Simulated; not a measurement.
Isolated molecules relaxed with PBE0-D4/def2-TZVP; ΔE leaves out vibrations. CCSD(T)/CBS is the MP2 limit (def2-TZVPP, def2-QZVPP) plus CCSD(T) − MP2 in def2-TZVPP, frozen cores. This one scheme is used for every species, atoms too. Open shells (•) are unrestricted, without spin–orbit coupling. Spin–orbit coupling would lower the free atoms: a little for B, C, O, S. One conformer a species, not always the lowest.

`CC(=N)SBO` → B• + 2 C• + 6 H• + N• + O• + S•  (atomization)

```json
{"species": "`CC(=N)SBO`", "HF/def2-QZVPP energy (Eh)": "-630.94752"}
{"species": "B•", "HF/def2-QZVPP energy (Eh)": "-24.53309"}
{"species": "C•", "HF/def2-QZVPP energy (Eh)": "-37.69363"}
{"species": "H•", "HF/def2-QZVPP energy (Eh)": "-0.49998"}
{"species": "N•", "HF/def2-QZVPP energy (Eh)": "-54.40439"}
{"species": "O•", "HF/def2-QZVPP energy (Eh)": "-74.81863"}
{"species": "S•", "HF/def2-QZVPP energy (Eh)": "-397.51300"}
```

(1) Work out ΔE.

Largest T1 diagnostic among the species: 0.014.

## Answers

(1) ΔE = 6 × (-0.49998) + 2 × (-37.69363) + (-24.53309) + (-54.40439) + (-74.81863) + (-397.51300) − (-630.94752) = 1.29127 Eh = +3390.2 kJ/mol. CCSD(T)/CBS gives +4769.9 kJ/mol.

From PBE to PBE0 (25 % exact exchange), in def2-TZVPP and without D4, ΔE moves by −118.8 kJ/mol: exact exchange takes away binding that semilocal exchange gives to molecules. The D4 term adds +42.4 kJ/mol with B3LYP and +22.2 kJ/mol with PBE0; it sums over pairs of atoms, weighted by their polarisabilities, and B3LYP, whose exchange is more repulsive, gets the larger term. In def2-TZVPP, CCSD(T) changes the Hartree–Fock value by +1252.6 kJ/mol (the triples alone add +90.3 kJ/mol) and MP2 changes it by +1364.7 kJ/mol; breaking electron pairs costs correlation energy, which Hartree–Fock lacks.

B3LYP here is the variant with VWN-RPA as its local correlation; programs differ in this.

For atomizations the MP2-based limit and the directly extrapolated one differ by several kJ/mol either way, and by 10 to 25 for some Ge, Se and Sn compounds, so smaller differences from it don't rank the levels.

Wall times of runs on species here (12 atoms): PBE0-D4/def2-TZVPP single point, 3.8 s; MP2/def2-QZVPP single point, 35 s; PBE0-D4/def2-TZVP relaxation, 38 s; CCSD(T)/def2-TZVPP single point, 5.2 min. They ran on 4 threads of Arm Neoverse V1. The hosts were shared, so the times are rough. The program was a development build.
